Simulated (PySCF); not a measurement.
Au(pzH)Me, C4H7AuN2 (singlet state).
Structure used (PBE0-D3(BJ)/def2-SVP), in Å, numbered top down from 1:
```
atom  x, y, z in Å
Au1    0.0293    0.0628   -1.5973
N2     0.0561    0.0839    0.5359
C3     0.5396    0.9603    1.4104
C4     0.3015    0.5207    2.7245
C5    -0.3623   -0.6842    2.5783
N6    -0.4840   -0.8976    1.2543
H7     1.0341    1.8626    1.0566
H8     0.5763    1.0132    3.6530
H9    -0.7491   -1.3920    3.3079
H10   -0.9149   -1.6781    0.7736
C11   -0.0073    0.0287   -3.6182
H12   -1.0427    0.0359   -3.9966
H13    0.4934   -0.8717   -4.0102
H14    0.5105    0.9116   -4.0288
```

Method: PBE0-D3(BJ)/def2-SVP geometry optimisation, gas phase, def2 core potentials past Kr in PySCF.

(1) Which atoms are bound to Au1, and at what distances?

(2) What is the shape at Au1?

(3) What are the other bond lengths?

(4) Give some angles away from the centre.

(5) What are the rotational constants (commonest isotopes, rigid rotor)?

Results:

(1) 2 atoms: C11 2.022 Å, N2 2.133 Å. The nearest atom not counted as bound is H14, at 2.62 Å (others tie with it).

(2) Linear: angle 179.5°.

(3) N2–C3 1.329 Å; N2–N6 1.331 Å; C3–C4 1.406 Å; C3–H7 1.088 Å; C4–C5 1.383 Å; C4–H8 1.086 Å; C5–N6 1.347 Å; C5–H9 1.088 Å; N6–H10 1.013 Å; C11–H12, C11–H13, C11–H14 1.102 Å.

(4) Au1–N2–C3 132.0°, Au1–N2–N6 121.8°, C3–N2–N6 106.2°, N2–C3–C4 110.3°, C3–C4–C5 104.8°, C4–C5–N6 106.6°, N2–N6–C5 112.2°.

(5) A = 8985, B = 700.2, C = 652.3 MHz: a near-prolate asymmetric top.

Charge 0, singlet. No PBE0-D3(BJ)/def2-SVP frequencies stand behind this structure, so it isn't proved a minimum.

The run took 1.8 min on one thread, Arm Neoverse V1 (aarch64), shared host with 32 logical CPUs at a one-minute load of 12, and the process peaked at 0.61 GiB of memory. This is the geometry optimisation.
